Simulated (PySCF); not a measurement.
Isomers of C7H9N3.

All values: PBE0/pcSseg-1 (PySCF) at GFN2-xTB geometries, gas phase, one conformer each.

Question: Rank by the lowest Hirshfeld charge on any atom, lowest value first.
A. `[CH:1]#[C:2][c:3]1[n:4][n:5][cH:6][n:7]1[CH2:8][CH2:9][CH3:10]` with C6–N7–C8–C9 -98°, N7–C8–C9–C10 64°
B. `[CH3:1][c:2]1[n:3][n:4][n:5][cH:6][c:7]1[CH:8]1[CH2:9][CH2:10]1` with C6–C7–C8–C9 -34°
C. `[CH3:1][CH2:2][CH2:3][n:4]1[cH:5][cH:6][c:7]([C:8]#[N:9])[n:10]1` with C1–C2–C3–N4 -65°, C2–C3–N4–C5 94°
D. `[CH3:1][c:2]1[n:3][cH:4][n:5][c:6]([CH:7]2[CH2:8][CH2:9]2)[n:10]1` with N5–C6–C7–C8 34°
E. `[CH:1]#[C:2][c:3]1[cH:4][n:5][n:6][n:7]1[CH:8]([CH3:9])[CH3:10]` with N6–N7–C8–C9 -119°
F. `[N:1]#[C:2][C@@H:3]1[CH2:4][C@@H:5]([C:6]#[N:7])[CH:8]1[CH2:9][NH2:10]` with C5–C8–C9–N10 176°, C8–C9–N10–H 61° and -59°, C2–C3–C4–C5 -131°, C3–C4–C5–C6 -103°, C4–C5–C8–C9 -132°, C2–C3–C8–C5 132°

Answer: F (-0.232 e), C (-0.216 e), D (-0.181 e), A (-0.158 e), E (-0.143 e), B (-0.116 e).

Question: Rank by dipole moment, highest first.
A. `[CH:1]#[C:2][c:3]1[n:4][n:5][n:6]([CH2:7][CH3:8])[c:9]1[CH3:10]` with N5–N6–C7–C8 92°
B. `[CH3:1][CH2:2][CH2:3][n:4]1[n:5][cH:6][cH:7][c:8]1[C:9]#[N:10]` with C1–C2–C3–N4 66°, C2–C3–N4–N5 -98°
C. `[CH2:1]=[CH:2][n:3]1[n:4][cH:5][c:6]([CH:7]2[CH2:8][CH2:9]2)[n:10]1` with C1–C2–N3–N4 179°, C5–C6–C7–C8 -38°
D. `[CH3:1][c:2]1[n:3][cH:4][n:5][c:6]([CH:7]2[CH2:8][CH2:9]2)[n:10]1` with N5–C6–C7–C8 34°
E. `[CH:1]#[C:2][c:3]1[cH:4][n:5][n:6][n:7]1[CH:8]([CH3:9])[CH3:10]` with N6–N7–C8–C9 -119°
F. `[CH3:1][c:2]1[n:3][n:4][n:5][cH:6][c:7]1[CH:8]1[CH2:9][CH2:10]1` with C6–C7–C8–C9 -34°

Answer: F (6.41 D), A (5.48 D), E (4.52 D), B (2.26 D), C (1.17 D), D (0.92 D).

Question: Rank by HOMO–LUMO gap, lowest first.
A. `[CH:1]#[C:2][c:3]1[n:4][n:5]([CH2:6][CH3:7])[n:8][c:9]1[CH3:10]` with N4–N5–C6–C7 -88°
B. `[CH:1]#[C:2][c:3]1[cH:4][n:5][n:6][n:7]1[CH:8]([CH3:9])[CH3:10]` with N6–N7–C8–C9 -119°
C. `[CH:1]#[C:2][c:3]1[n:4][n:5][n:6]([CH2:7][CH3:8])[c:9]1[CH3:10]` with N5–N6–C7–C8 92°
D. `[CH2:1]=[CH:2][n:3]1[n:4][cH:5][c:6]([CH:7]2[CH2:8][CH2:9]2)[n:10]1` with C1–C2–N3–N4 179°, C5–C6–C7–C8 -38°
E. `[N:1]#[C:2][C@@H:3]1[CH2:4][C@@H:5]([C:6]#[N:7])[CH:8]1[CH2:9][NH2:10]` with C5–C8–C9–N10 176°, C8–C9–N10–H 61° and -59°, C2–C3–C4–C5 -131°, C3–C4–C5–C6 -103°, C4–C5–C8–C9 -132°, C2–C3–C8–C5 132°
F. `[CH3:1][CH2:2][CH2:3][n:4]1[cH:5][cH:6][c:7]([C:8]#[N:9])[n:10]1` with C1–C2–C3–N4 -65°, C2–C3–N4–C5 94°

Answer: D (5.72 eV), B (6.22 eV), A (6.36 eV), C (6.54 eV), F (6.91 eV), E (7.22 eV).

All values together:

| SMILES | μ (D) | HOMO (eV) | LUMO (eV) | lowest IAO charge (e) | highest IAO charge (e) | lowest Hirshfeld charge (e) | highest Hirshfeld charge (e) |
| --- | --- | --- | --- | --- | --- | --- | --- |
| CCCn1ccc(C#N)n1 | 6.92 | -7.68 | -0.77 | -0.423 (C) | +0.178 (H) | -0.216 (N) | +0.075 (C) |
| Cc1nnncc1C1CC1 | 6.41 | -6.84 | -1.55 | -0.440 (C) | +0.177 (H) | -0.116 (C/N) | +0.073 (C) |
| Cc1cnc(C2CC2)nn1 | 2.61 | -6.60 | -1.80 | -0.438 (C) | +0.236 (C) | -0.131 (N) | +0.119 (C) |
| C#Cc1nn(CC)nc1C | 0.96 | -6.89 | -0.53 | -0.437 (C) | +0.205 (H) | -0.135 (N) | +0.102 (N) |
| CCCn1nccc1C#N | 2.26 | -7.72 | -1.23 | -0.422 (C) | +0.178 (H) | -0.207 (N) | +0.076 (C) |
| C#Cc1nnn(CC)c1C | 5.48 | -6.80 | -0.26 | -0.436 (C) | +0.204 (H) | -0.135 (N) | +0.093 (H) |
| C#Cc1cnnn1C(C)C | 4.52 | -7.24 | -1.02 | -0.427 (C) | +0.209 (H) | -0.143 (N) | +0.099 (H) |
| Cc1ncnc(C2CC2)n1 | 0.92 | -7.57 | -1.18 | -0.443 (C) | +0.296 (C) | -0.181 (N) | +0.145 (C) |
| N#C[C@@H]1C[C@@H](C#N)C1CN | 2.02 | -7.35 | -0.13 | -0.564 (N) | +0.245 (H) | -0.232 (N) | +0.113 (H) |
| C=C(C)c1ncnc(C)n1 | 0.88 | -7.50 | -1.85 | -0.442 (C) | +0.297 (C) | -0.179 (N) | +0.146 (C) |
| C=Cn1ncc(C2CC2)n1 | 1.17 | -6.69 | -0.96 | -0.337 (C) | +0.179 (H) | -0.130 (N) | +0.095 (N) |
| C#Cc1nncn1CCC | 6.31 | -7.22 | -0.90 | -0.423 (C) | +0.210 (H) | -0.158 (N) | +0.101 (H) |

Conformers: `[CH3:1][CH2:2][CH2:3][n:4]1[cH:5][cH:6][c:7]([C:8]#[N:9])[n:10]1` with C1–C2–C3–N4 -65°, C2–C3–N4–C5 94°; `[CH3:1][c:2]1[n:3][n:4][n:5][cH:6][c:7]1[CH:8]1[CH2:9][CH2:10]1` with C6–C7–C8–C9 -34°; `[CH3:1][c:2]1[cH:3][n:4][c:5]([CH:6]2[CH2:7][CH2:8]2)[n:9][n:10]1` with N4–C5–C6–C7 33°; `[CH:1]#[C:2][c:3]1[n:4][n:5]([CH2:6][CH3:7])[n:8][c:9]1[CH3:10]` with N4–N5–C6–C7 -88°; `[CH3:1][CH2:2][CH2:3][n:4]1[n:5][cH:6][cH:7][c:8]1[C:9]#[N:10]` with C1–C2–C3–N4 66°, C2–C3–N4–N5 -98°; `[CH:1]#[C:2][c:3]1[n:4][n:5][n:6]([CH2:7][CH3:8])[c:9]1[CH3:10]` with N5–N6–C7–C8 92°; `[CH:1]#[C:2][c:3]1[cH:4][n:5][n:6][n:7]1[CH:8]([CH3:9])[CH3:10]` with N6–N7–C8–C9 -119°; `[CH3:1][c:2]1[n:3][cH:4][n:5][c:6]([CH:7]2[CH2:8][CH2:9]2)[n:10]1` with N5–C6–C7–C8 34°; `[N:1]#[C:2][C@@H:3]1[CH2:4][C@@H:5]([C:6]#[N:7])[CH:8]1[CH2:9][NH2:10]` with C5–C8–C9–N10 176°, C8–C9–N10–H 61° and -59°, C2–C3–C4–C5 -131°, C3–C4–C5–C6 -103°, C4–C5–C8–C9 -132°, C2–C3–C8–C5 132°; `[CH2:1]=[C:2]([CH3:3])[c:4]1[n:5][cH:6][n:7][c:8]([CH3:9])[n:10]1` with C1–C2–C4–N5 0°; `[CH2:1]=[CH:2][n:3]1[n:4][cH:5][c:6]([CH:7]2[CH2:8][CH2:9]2)[n:10]1` with C1–C2–N3–N4 179°, C5–C6–C7–C8 -38°; `[CH:1]#[C:2][c:3]1[n:4][n:5][cH:6][n:7]1[CH2:8][CH2:9][CH3:10]` with C6–N7–C8–C9 -98°, N7–C8–C9–C10 64°.

Timing: 12 timed runs behind this (PBE0/pcSseg-1 NMR shielding; inputs of 19 atoms) needed 27 s to 1.9 min of wall time each (median 41 s), on one thread of various Arm Neoverse and Intel Xeon processors (where recorded). Some hosts were shared, so the times are rough.
